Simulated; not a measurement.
Program: an electronic-structure code. Geometries: PBE0-D4/def2-TZVP. ΔE: electronic, gas phase. CBS: MP2 limit from def2 TZ/QZ plus the TZ coupled-cluster correction, frozen cores. This one scheme is used for every species. DFT in def2-TZVPP. HSE06 is defined as in plane-wave codes. One conformer a species, not always the lowest.

Reaction (substitution at a C–F bond): `CBCF` + NH₃ → `CBCN` + H–F

CCSD(T)/CBS gives -3.2 kcal/mol.

(1) Another level gave -2.2 kcal/mol. Which?
A. BLYP-D4/def2-TZVPP
B. HSE06-D4/def2-TZVPP
C. BLYP/def2-TZVPP
D. ωB97X-V/def2-TZVPP

(2) What do rigid-rotor, harmonic-oscillator terms from PBE0-D4/def2-TZVP frequencies (298.15 K, 1 bar) make of the CCSD(T)/CBS value? (Best estimate.)

Largest T1 diagnostic among the species: 0.010.

## Answers

(1) B. HSE06-D4 -2.2, ωB97X-V -0.7, BLYP-D4 0.3, BLYP 1.9 kcal/mol.

(2) The calculation gave: ΔZPE = -0.2 kcal/mol, ΔH = -3.4 kcal/mol, ΔS = -10 J/(mol·K), ΔG = -2.7 kcal/mol.

From PBE to PBE0 (25 % exact exchange), in def2-TZVPP and without D4, ΔE moves by −1.0 kcal/mol. Leaving LDA and LC-ωPBE aside and taking each functional with its dispersion term where it has one, the values, not all of them listed here, spread over 3.5 kcal/mol, from PBE-QIDH to B97M-V. LDA lies −2.2 kcal/mol from PBE without D4. In def2-TZVPP, CCSD(T) changes the Hartree–Fock value by −3.9 kcal/mol (the triples alone add −0.3 kcal/mol) and MP2 changes it by −5.6 kcal/mol.

CCSD(T)/CBS has its own doubt, a few kJ/mol and more with outer-core shells, so smaller differences from it don't rank the levels.

Wall times of runs on species here (2 to 12 atoms): BLYP-D4/def2-TZVPP single point (4 runs), 0.15 to 2.9 s each; LC-wPBE/def2-TZVPP single point (3 runs), 0.75 to 3.4 s each; PBE0-D4/def2-TZVP relaxation (4 runs), 0.76 to 54 s each; PBE0-D4/def2-TZVP vibrational analysis (4 runs), 1.2 s to 3.1 min each. They ran on 2 threads of various AMD EPYC, Arm Neoverse and Intel Xeon processors (where recorded). Some hosts were shared, and the program was a development build.
